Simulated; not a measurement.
Valence configurations of Es+ (all share [Rn]). Method: Dirac Kohn-Sham, BLYP, spin-unpolarised, spherical densities, point nucleus; open shells fill j = l - 1/2 first; computed with a radial shooting solver on a logarithmic mesh with Libxc functionals. Energies are relative to 5f11 7s1; eigenvalues in eV.

| valence | E (eV) | e(5f5/2) | e(5f7/2) | e(6d3/2) | e(7p1/2) | e(7s1/2) |
|---|---|---|---|---|---|---|
| 5f11 7s1 | 0.000 | -11.754 | -9.977 | - | - | -9.536 |
| 5f11 6d1 | 2.915 | -10.692 | -8.921 | -6.082 | - | - |
| 5f10 6d1 7s1 | 4.630 | -15.859 | -13.983 | -7.946 | - | -10.265 |
| 5f11 6d0.5 7s0.5 | 1.435 | -11.193 | -9.419 | -6.378 | - | -9.295 |
| 5f11 7p1 | 3.579 | -12.893 | -11.113 | - | -6.590 | - |
| 5f9 7s2 7p1 | 13.883 | -24.559 | -22.570 | - | -8.218 | -12.767 |
| 5f10 6d0.5 7s0.5 7p1 | 7.442 | -17.669 | -15.788 | -9.218 | -7.204 | -11.201 |
| 5f10 7s1 7p1 | 6.493 | -18.446 | -16.561 | - | -7.411 | -11.504 |
| 5f10.5 7s1.5 | 0.711 | -14.462 | -12.633 | - | - | -10.200 |
| 5f10.5 6d1 7s0.5 | 3.287 | -13.171 | -11.348 | -6.970 | - | -9.664 |

NIST lists [Rn] 5f11 7s1 as the ground configuration; this level of theory agrees among the configurations tried. The energies are those of spherical spin-averaged densities, not of single terms.

Cost: 10 timed runs behind this took 0.24 to 0.28 s of wall time each (median 0.26 s), on one thread (processor not recorded).
